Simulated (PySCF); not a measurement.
PySCF input:

```python
from pyscf import gto, scf, dft

mol = gto.M(
    atom='''
    Ga    0.00000000    0.00000000    0.00000000
    F     0.00000000    0.00000000    1.67033866
    F    -0.00000000   -0.00000000   -1.67033866
    ''',
    basis='def2-tzvpd',
    charge=1,
    spin=2,
    symmetry='D2h',
    verbose=4,
)

mf = dft.UKS(mol, xc='m062x').density_fit(auxbasis='def2-universal-jkfit')
mf.grids.level = 4
mf.conv_tol = 1e-9
mf.max_cycle = 100
mf.max_memory = 1500
mf.kernel()
if not mf.converged:
    mf = mf.newton()
    mf.kernel(mf.make_rdm1())
mf.analyze()
```

Question: What final total energy does it print?

Answer: -2124.02751 Eh (M06-2X/def2-TZVPD). This is an excited triplet of linear GaF2+ at the fixed input geometry, with the hole in one component of a fluorine π pair; the ground state of the ion is a closed-shell singlet.
